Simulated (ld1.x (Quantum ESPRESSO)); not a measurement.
Wu–Cohen RRKJ dataset for promethium, fully relativistic all-electron reference.

Input for ld1.x (Quantum ESPRESSO) 7.5:

```
&input
   title='Pm', zed=61., rel=2, dft='WC', iswitch=3,
   config='[Xe] 4f5 5d0 6s1 6p1', rel_dist='average',
   nld=7, rlderiv=3.35, eminld=-5.0, emaxld=5.0, deld=0.02
 /
 &inputp
   pseudotype=2, tm=.false., rho0=0.02, lloc=-2, rcloc=1.60,
   nlcc=.true., new_core_ps=.true., rcore=0.90,
   file_pseudopw='Pm.UPF', file_wfcaegen='ae.wfc', file_wfcncgen='nc.wfc', file_beta='beta', file_chi='chi'
 /
4
5S  1  0   2.00   0.00  1.85  1.85  0.0
5P  2  1   6.00   0.00  1.80  1.80  0.0
5D  3  2   0.00   0.00  3.10  3.10  0.0
4F  4  3   5.00   0.00  1.00  1.00  0.0
 &test
   configts(1)='4f5 5s2 5p6 5d0 6s1 6p1'
 /
```

Command:

```bash
ld1.x < Pm.in > Pm.out
```

Output (shortened: banner, matrices, multipoles, cross overlaps and the repeated all-electron block are left out):

```
[... start of the log left out ...]
      Core charge pseudized with two Bessel functions
      Integrated core pseudo-charge :  27.51

     Fully relativistic calculation: |psi|^2

     Wfc 5S LC norm =  0.99976928 SC norm =  0.00023071 missing  0.00000002

     Wfc 5P LC norm =  0.99981926 SC norm =  0.00018071 missing  0.00000003

     Wfc 5P LC norm =  0.99983762 SC norm =  0.00016222 missing  0.00000016

     Wfc 5D LC norm =  0.99994523 SC norm =  0.00005472 missing  0.00000005

     Wfc 5D LC norm =  0.99994856 SC norm =  0.00004849 missing  0.00000296

     Wfc 4F LC norm =  0.99959507 SC norm =  0.00040493 missing  0.00000000

     Wfc 4F LC norm =  0.99960387 SC norm =  0.00039594 missing  0.00000019

      Wfc   5S  rcut= 1.848  Estimated cut-off energy=       15.12 Ry
      Using 4 Bessel functions for this wfc, rho(0) = 0.020
      This function has    0 nodes for 0 < r <    1.848

      Wfc   5P  rcut= 1.802  Estimated cut-off energy=       54.89 Ry
      This function has    0 nodes for 0 < r <    1.802

      Wfc   5P  rcut= 1.802  Estimated cut-off energy=       54.59 Ry
     l=   1 Node at 0.13555554
      This function has    1 nodes for 0 < r <    1.802

 %%%%%%%%%%%%%%%%%%%%%%%%%%%%%%%%%%%%%%%%%%%%%%%%%%%%%%%%%%%%%%%%%%%%%%%%%%%%%%
     Error in routine compute_phi (1):
     phi has nodes before r_c
 %%%%%%%%%%%%%%%%%%%%%%%%%%%%%%%%%%%%%%%%%%%%%%%%%%%%%%%%%%%%%%%%%%%%%%%%%%%%%%

     stopping ...
```

The run stopped because the RRKJ expansion in Bessel functions gave a pseudo-wave with a node inside its radius.

The run took about 0.68 s on one core of a shared server CPU.
